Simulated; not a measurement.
Species: the francium ion Fr41+. Configuration: [Kr] 4d10. Method: Dirac Kohn-Sham, relativistic LDA (MacDonald-Vosko exchange, VWN5 correlation), spin-unpolarised, spherical densities, finite nucleus; Fermi nuclear charge, rms radius 5.6951 fm; computed with a radial shooting solver on a logarithmic mesh with Libxc functionals.

Normalised radial functions P(r) = r R(r) (large component), r in bohr:

```
   r/bohr * 4p1/2, o 4p3/2, + 4d5/2 (the largest magnitude, 1.89, reaches the edge; | marks zero, & curves that meet)
 0.001247                             &*
 0.001831                             &*
 0.002688                             & *
 0.003946                             +o*
 0.005747                             + o *
 0.008437                             +  o  *
  0.01239                             +     o *
  0.01819                             |+       o *
   0.0267                             |  +        o*
   0.0392                             |      +  * o
  0.05755                             |*   o      +
  0.08449                *    o       |                +
    0.124           o*                |             +
   0.1821                        o  + | *
   0.2652      +                      |                    o    *
   0.3894   +                         |                        * o
   0.5717                  +          |       *  o
   0.8394                           + |&
    1.232                             &
    1.809                             &
```

4p1/2: eigenvalue -2542.7 eV, 2 radial nodes at r = 0.0585, 0.178 bohr, <r> = 0.326 bohr, 90 % of the charge inside 0.469 bohr. 4p3/2: eigenvalue -2342.1 eV, 2 radial nodes at r = 0.0677, 0.196 bohr, <r> = 0.353 bohr, 90 % of the charge inside 0.505 bohr. 4d5/2: eigenvalue -2086.1 eV, 1 radial node at r = 0.175 bohr, <r> = 0.350 bohr, 90 % of the charge inside 0.510 bohr.

Cost: the calculation behind this took 0.1 s of wall time on one thread (processor not recorded).
